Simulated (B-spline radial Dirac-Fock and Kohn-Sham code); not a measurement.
Model: relaxed Dirac-Fock hole states (ΔSCF) with Breit and QED corrections and a finite nucleus. Program: a B-spline atomic structure program. Free neutral atoms.

Q: Order these X-ray lines by photon energy, lowest first.
A. Gd Lγ3
B. Er Lβ15
C. Sr Kβ1
D. Pa Lβ6
E. Dy Lβ7
F. Rn Lη

A: E (7735.0 eV), A (8101.4 eV), B (8173.1 eV), F (12847.0 eV), D (15338.7 eV), C (15832.3 eV).

Values without a named source are computed, but for edge energies of neutral atoms, which are taken from tables.
